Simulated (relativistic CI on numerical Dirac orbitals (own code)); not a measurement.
## Electric-dipole transitions in Bh⁹⁶⁺

These numbers are calculated, not measured: Dirac-Coulomb-Breit CI, separate exchange-only KLI orbitals for each configuration, QED by a radiative potential, unscaled Slater integrals (own radial code, finite nucleus).

CI space (outside the closed core [Ne]): 3s, 3p, 3d, 4s, 4p, 4d, 4f, 5s, 5p, 5d, 5f, 5g, 6s, 6p, 6d, 7s, 7p. Levels of other configurations are missing.

| λ vac (nm) | Lower | Upper | A (s⁻¹) | E lower (eV) | E upper (eV) |
| --- | --- | --- | --- | --- | --- |
| 0.12328 | 3p 2P°_3/2 [3] | 5d 2D_5/2 [17] | 3.18e+14 | 2673.7 | 12731.0 |
| 0.12666 | 3d 2D_3/2 [4] | 5f 2F°_5/2 [18] | 4.41e+14 | 2968.2 | 12756.7 |
| 0.13222 | 3d 2D_5/2 [5] | 5f 2F°_7/2 [19] | 4.25e+14 | 3424.6 | 12801.7 |
| 0.13358 | 3p 2P°_1/2 [2] | 4d 2D_3/2 [9] | 3.57e+14 | 291.4 | 9572.8 |
| 0.14603 | 3s 2S_1/2 [1] | 4p 2P°_1/2 [7] | 4.30e+14 | 0.0 | 8490.1 |
| 0.17471 | 3p 2P°_3/2 [3] | 4d 2D_5/2 [10] | 6.05e+14 | 2673.7 | 9770.1 |
| 0.17971 | 3p 2P°_3/2 [3] | 4d 2D_3/2 [9] | 1.13e+14 | 2673.7 | 9572.8 |
| 0.18092 | 3d 2D_3/2 [4] | 4f 2F°_5/2 [11] | 1.24e+15 | 2968.2 | 9821.4 |
| 0.19122 | 3d 2D_5/2 [5] | 4f 2F°_7/2 [12] | 1.24e+15 | 3424.6 | 9908.5 |
| 0.19382 | 3d 2D_5/2 [5] | 4f 2F°_5/2 [11] | 8.09e+13 | 3424.6 | 9821.4 |
| 0.21755 | 3p 2P°_3/2 [3] | 4s 2S_1/2 [6] | 3.87e+14 | 2673.7 | 8372.9 |
| 0.22453 | 3d 2D_3/2 [4] | 4p 2P°_1/2 [7] | 1.44e+14 | 2968.2 | 8490.1 |
| 0.25410 | 4p 2P°_3/2 [8] | 6d 2D_5/2 [26] | 7.53e+13 | 9461.7 | 14341.1 |
| 0.33354 | 4s 2S_1/2 [6] | 5p 2P°_1/2 [14] | 9.14e+13 | 8372.9 | 12090.1 |
| 0.37924 | 4p 2P°_3/2 [8] | 5d 2D_5/2 [17] | 1.18e+14 | 9461.7 | 12731.0 |
| 0.38941 | 4d 2D_3/2 [9] | 5f 2F°_5/2 [18] | 2.16e+14 | 9572.8 | 12756.7 |
| 0.40898 | 4d 2D_5/2 [10] | 5f 2F°_7/2 [19] | 2.28e+14 | 9770.1 | 12801.7 |
| 0.41555 | 4f 2F°_5/2 [11] | 5g 2G_7/2 [20] | 3.74e+14 | 9821.4 | 12805.0 |
| 0.42420 | 4f 2F°_7/2 [12] | 5g 2G_9/2 [21] | 3.76e+14 | 9908.5 | 12831.3 |
| 0.44200 | 4d 2D_5/2 [10] | 5p 2P°_3/2 [15] | 2.84e+13 | 9770.1 | 12575.2 |
| 0.46318 | 3p 2P°_1/2 [2] | 3d 2D_3/2 [4] | 6.22e+13 | 291.4 | 2968.2 |
| 0.46372 | 3s 2S_1/2 [1] | 3p 2P°_3/2 [3] | 8.38e+13 | 0.0 | 2673.7 |
| 0.48230 | 4p 2P°_3/2 [8] | 5s 2S_1/2 [13] | 1.24e+14 | 9461.7 | 12032.4 |
| 0.49254 | 4d 2D_3/2 [9] | 5p 2P°_1/2 [14] | 6.69e+13 | 9572.8 | 12090.1 |
| 0.70212 | 5p 2P°_3/2 [15] | 6d 2D_5/2 [26] | 3.37e+13 | 12575.2 | 14341.1 |
| 0.81526 | 5d 2D_5/2 [17] | 6p 2P°_3/2 [24] | 1.38e+13 | 12731.0 | 14251.8 |
| 0.90590 | 5p 2P°_3/2 [15] | 6s 2S_1/2 [22] | 4.79e+13 | 12575.2 | 13943.8 |
| 0.92052 | 5d 2D_3/2 [16] | 6p 2P°_1/2 [23] | 3.06e+13 | 12629.4 | 13976.3 |
| 1.1387 | 4s 2S_1/2 [6] | 4p 2P°_3/2 [8] | 1.97e+13 | 8372.9 | 9461.7 |
| 1.1451 | 4p 2P°_1/2 [7] | 4d 2D_3/2 [9] | 1.75e+13 | 8490.1 | 9572.8 |
| 1.3564 | 6d 2D_5/2 [26] | 7p 2P°_3/2 [29] | 7.09e+12 | 14341.1 | 15255.1 |
| 1.5261 | 6p 2P°_3/2 [24] | 7s 2S_1/2 [27] | 2.14e+13 | 14251.8 | 15064.2 |
| 1.5461 | 6d 2D_3/2 [25] | 7p 2P°_1/2 [28] | 1.49e+13 | 14282.2 | 15084.2 |
| 1.6512 | 3p 2P°_3/2 [3] | 3d 2D_5/2 [5] | 1.81e+12 | 2673.7 | 3424.6 |
| 2.2840 | 5s 2S_1/2 [13] | 5p 2P°_3/2 [15] | 6.28e+12 | 12032.4 | 12575.2 |
| 2.2991 | 5p 2P°_1/2 [14] | 5d 2D_3/2 [16] | 5.95e+12 | 12090.1 | 12629.4 |
| 4.0196 | 4p 2P°_3/2 [8] | 4d 2D_5/2 [10] | 5.38e+11 | 9461.7 | 9770.1 |
| 4.0264 | 6s 2S_1/2 [22] | 6p 2P°_3/2 [24] | 2.46e+12 | 13943.8 | 14251.8 |
| 4.0520 | 6p 2P°_1/2 [23] | 6d 2D_3/2 [25] | 2.39e+12 | 13976.3 | 14282.2 |
| 4.9884 | 4d 2D_3/2 [9] | 4f 2F°_5/2 [11] | 1.70e+11 | 9572.8 | 9821.4 |
| 6.4927 | 7s 2S_1/2 [27] | 7p 2P°_3/2 [29] | 1.11e+12 | 15064.2 | 15255.1 |
| 7.9598 | 5p 2P°_3/2 [15] | 5d 2D_5/2 [17] | 1.91e+11 | 12575.2 | 12731.0 |
| 9.7337 | 5d 2D_3/2 [16] | 5f 2F°_5/2 [18] | 8.18e+10 | 12629.4 | 12756.7 |
| 13.885 | 6p 2P°_3/2 [24] | 6d 2D_5/2 [26] | 7.93e+10 | 14251.8 | 14341.1 |
| 17.538 | 5d 2D_5/2 [17] | 5f 2F°_7/2 [19] | 1.51e+10 | 12731.0 | 12801.7 |

Terms are leading LS components. Brackets give the number of a level in order of energy, since labels repeat. The list gives strong lines, with weight on those to low levels, without lines whose two gauges differ by over a factor of 2.5. Levels whose partners in the same complex of configurations lie outside the list can be far off, and so can their lines. Rates are taken at the computed energies, electric ones in the length gauge.

At this charge energies of transitions that change n are usually good to better than 1 %, and those within a shell (Δn = 0) to a few per cent.

Task: From the table, what is the radiative lifetime of 5d 2D_5/2?

Result: The listed rates from this level add up to about 4.37e+14 s⁻¹, 97 % of its decay; with all channels τ = 2.23e-15 s.

The calculation behind this took 1.5 s of wall time on one thread (processor not recorded).
